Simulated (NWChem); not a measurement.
```json
[
 {"": "A", "SMILES": "[SiH3]O[Se]F", "formula": "SiH3SeOF", "geometry optimised at": "PBE0/def2-SVP"},
 {"": "B", "SMILES": "[BH2][GeH3]", "formula": "BGeH5", "geometry optimised at": "PBE0/def2-SVP"},
 {"": "C", "SMILES": "C=C[Si@H](F)OC", "formula": "C3H7FOSi", "geometry optimised at": "B3LYP/6-31G* (spherical d)"},
 {"": "D", "SMILES": "[SiH3]O[Se]I", "formula": "SiH3SeOI", "geometry optimised at": "PBE0/def2-SVP"}
]
```

Rank by vertical ionisation energy (ΔSCF), lowest first, as NWChem gives it at CAM-B3LYP/def2-SVP; def2 core potentials past Kr. Flexible species stand in one conformer each, which need not be the lowest.

D (8.74 eV), A (9.20 eV), C (10.43 eV), B (11.66 eV)
